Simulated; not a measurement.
Results of a calculation; reference values are marked as such.
Ta36+, 37 electrons, occupied as [Kr] 4d1 (the NIST ground configuration).

Code: a radial shooting solver on a logarithmic mesh with Libxc functionals. Model: Dirac Kohn-Sham, BP86, spin-unpolarised, spherical densities, point nucleus; open shells fill j = l - 1/2 first.

Energy parts (hartree):
total: -14875.9505
kinetic: 16801.7454
electron-nucleus: -34892.8052
Hartree: 3474.0434
exchange-correlation: -258.9342

Orbitals (lengths in bohr, moments of r in powers of bohr):
1s1/2: occ. 2; eigenvalue (hartree) -2528.978; <r^2> 0.0004785; <1/r> 85.48
2s1/2: occ. 2; eigenvalue (hartree) -480.8767; <r^2> 0.007305; <1/r> 20.77
2p1/2: occ. 2; eigenvalue (hartree) -462.0858; <r^2> 0.005226; <1/r> 20.72
2p3/2: occ. 4; eigenvalue (hartree) -415.3633; <r^2> 0.006425; <1/r> 17.51
3s1/2: occ. 2; eigenvalue (hartree) -151.8677; <r^2> 0.04681; <1/r> 7.706
3p1/2: occ. 2; eigenvalue (hartree) -143.6588; <r^2> 0.04290; <1/r> 7.618
3p3/2: occ. 4; eigenvalue (hartree) -133.3417; <r^2> 0.04910; <1/r> 6.794
3d3/2: occ. 4; eigenvalue (hartree) -119.7206; <r^2> 0.03788; <1/r> 6.676
3d5/2: occ. 6; eigenvalue (hartree) -117.4573; <r^2> 0.03955; <1/r> 6.481
4s1/2: occ. 2; eigenvalue (hartree) -68.09148; <r^2> 0.1928; <1/r> 3.622
4p1/2: occ. 2; eigenvalue (hartree) -64.59370; <r^2> 0.1919; <1/r> 3.549
4p3/2: occ. 4; eigenvalue (hartree) -61.42642; <r^2> 0.2116; <1/r> 3.276
4d3/2: occ. 1; eigenvalue (hartree) -55.78092; <r^2> 0.2042; <1/r> 3.156
4d5/2: occ. 0; eigenvalue (hartree) -55.10125; <r^2> 0.2097; <1/r> 3.093

The highest occupied level is 4d3/2 at -1517.9 eV. The density falls to 0.001 e/bohr^3 at r = 1.09 bohr. For comparison, the ionisation energy in NIST's Atomic Spectra Database is 1542 eV (theoretical). In exact Kohn-Sham theory the highest level is minus the ionisation energy, but local and semilocal functionals leave it too shallow, through self-interaction and a potential that decays too fast; potentials with the right tail come closer.

Beside tabulated values, note that spin-unpolarised runs miss the spin-polarisation part of the exchange energy of open shells.

The calculation behind this took 0.15 s of wall time on one thread (processor not recorded).
